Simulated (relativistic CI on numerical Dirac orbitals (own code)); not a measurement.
Radial Dirac CI calculation of Cm XXIII.

Command:

```sh
python run_levels.py task.json out
```

Input:

```
atom Cm  Z=96  charge=22  electrons=74
nucleus A=247  rms_radius_fm=5.8153
hamiltonian dirac-coulomb  breit=on  qed=on  c_scale=1
orbitals kli  potential=per-configuration
slater_scale 1
correlation none
mixing on
grid step=0.0125 r_max=7.91
scf mixing=0.4 start=green max_iterations=150 tolerance=2e-08 node_fill=0
configurations
  [Xe] 4f14 5d6
  [Kr] 4d10 4f14 5s2 5p5 5d7
  [Xe] 4f14 5d5 6s
  [Kr] 4d10 4f14 5s2 5p4 5d8
  [Kr] 4d10 4f14 5s 5p6 5d7
end
```

Output:

```
SCF 1: [Xe] 4f14 5d6
 iter      energy (Ha)   residual   last orbital (Ha)
    1    -30751.622500   7.83e+00    -41.35727
    2    -31072.649843   3.65e+00    -29.74596
    3    -31153.121409   4.51e-01    -21.77576
    4    -31154.554466   3.29e-01    -22.07264
    5    -31155.221828   1.92e-02    -21.38669
    6    -31155.227520   6.12e-03    -21.36547
    7    -31155.227188   6.16e-04    -21.36337
    8    -31155.227111   3.74e-05    -21.36396
    9    -31155.227111   3.45e-05    -21.36395
   10    -31155.227115   4.18e-07    -21.36391
   11    -31155.227115   2.54e-07    -21.36391
   12    -31155.227115   2.35e-10    -21.36391
SCF 2: [Kr] 4d10 4f14 5s2 5p5 5d7
 iter      energy (Ha)   residual   last orbital (Ha)
    1    -30745.443668   7.83e+00    -41.35727
    2    -31067.037824   3.64e+00    -29.73202
    3    -31147.496846   4.49e-01    -21.77010
    4    -31148.909623   3.24e-01    -22.07380
    5    -31149.559036   1.87e-02    -21.39123
    6    -31149.564723   6.09e-03    -21.37063
    7    -31149.564350   5.73e-04    -21.36863
    8    -31149.564273   3.53e-05    -21.36914
    9    -31149.564273   3.14e-05    -21.36913
   10    -31149.564277   4.12e-07    -21.36909
   11    -31149.564277   2.58e-07    -21.36909
   12    -31149.564277   2.80e-10    -21.36909
SCF 3: [Xe] 4f14 5d5 6s
 iter      energy (Ha)   residual   last orbital (Ha)
    1    -30753.353196   7.81e+00    -27.35408
    2    -31068.822093   3.65e+00    -21.33379
    3    -31148.282318   4.48e-01    -16.99578
    4    -31149.648745   3.31e-01    -17.05673
    5    -31150.315742   1.78e-02    -16.66209
    6    -31150.320970   6.78e-03    -16.64573
    7    -31150.320679   7.73e-04    -16.64410
    8    -31150.320588   6.56e-05    -16.64433
    9    -31150.320592   2.89e-05    -16.64432
   10    -31150.320595   1.89e-06    -16.64430
   11    -31150.320595   1.62e-07    -16.64429
   12    -31150.320595   7.43e-10    -16.64429
SCF 4: [Kr] 4d10 4f14 5s2 5p4 5d8
 iter      energy (Ha)   residual   last orbital (Ha)
    1    -30739.164364   7.83e+00    -41.35727
    2    -31061.344544   3.64e+00    -29.71857
    3    -31141.791979   4.46e-01    -21.76570
    4    -31143.183220   3.19e-01    -22.07571
    5    -31143.816432   1.83e-02    -21.39608
    6    -31143.822182   6.08e-03    -21.37589
    7    -31143.821758   5.26e-04    -21.37402
    8    -31143.821681   3.28e-05    -21.37444
    9    -31143.821681   2.79e-05    -21.37444
   10    -31143.821685   3.74e-07    -21.37440
   11    -31143.821685   2.62e-07    -21.37440
   12    -31143.821685   2.72e-10    -21.37440
SCF 5: [Kr] 4d10 4f14 5s 5p6 5d7
 iter      energy (Ha)   residual   last orbital (Ha)
    1    -30740.643630   7.82e+00    -41.35727
    2    -31062.205598   3.64e+00    -29.75396
    3    -31142.643329   4.45e-01    -21.82000
    4    -31144.020195   3.19e-01    -22.12376
    5    -31144.656594   1.84e-02    -21.44701
    6    -31144.662612   6.05e-03    -21.42642
    7    -31144.662129   5.34e-04    -21.42458
    8    -31144.662046   3.59e-05    -21.42504
    9    -31144.662047   2.90e-05    -21.42503
   10    -31144.662050   3.06e-07    -21.42500
   11    -31144.662050   2.65e-07    -21.42500
   12    -31144.662050   1.73e-10    -21.42500
orbital energies (Ha): 4d5/2 -49.6710  4f5/2 -36.4222  4f7/2 -35.8800  5s -31.5369  5p1/2 -28.9035  5p3/2 -25.9043  5d3/2 -21.8742  5d5/2 -21.3639
configuration averages (Ha): Dirac-Coulomb, Breit, QED
  5s2 5p6 5d6                 -31155.227115   43.911202   31.223776
  5s2 5p5 5d7                 -31149.564277   43.885455   31.218276
  5s2 5p6 5d5 6s              -31150.320595   43.913365   31.237827
  5s2 5p4 5d8                 -31143.821685   43.859583   31.212748
  5s 5p6 5d7                  -31144.662050   43.887620   31.188831
levels: no., configuration, term, J, E (cm-1), weight
   1 5s2 5p6 5d6            3F   4                0.0  0.40
   2 5s2 5p6 5d6            3P   2            13028.6  0.41
   3 5s2 5p6 5d6            3P   0            44323.4  0.51
   4 5s2 5p6 5d6            5D   3            91380.3  0.66
   5 5s2 5p6 5d6            5D   4            97477.5  0.43
   6 5s2 5p6 5d6            5D   1            99439.4  0.51
   7 5s2 5p6 5d6            3G   5           115663.9  0.61
   8 5s2 5p6 5d6            3H   6           118000.5  0.68
   9 5s2 5p6 5d6            3F   2           124724.5  0.48
  10 5s2 5p6 5d6            3D   3           128414.7  0.31
  11 5s2 5p6 5d6            3P   0           145837.0  0.72
  12 5s2 5p6 5d6            3P   1           152517.1  0.60
  13 5s2 5p6 5d6            3D   2           153019.6  0.36
  14 5s2 5p6 5d6            1G   4           155358.9  0.41
lowest total energy -31080.987843 Ha
end: converged
```

Against the reference input this run has: node fill of the KLI weights 0, end of the grid at 7.91 bohr. The reference run ends at -31081.010538 Ha with Breit and QED terms.
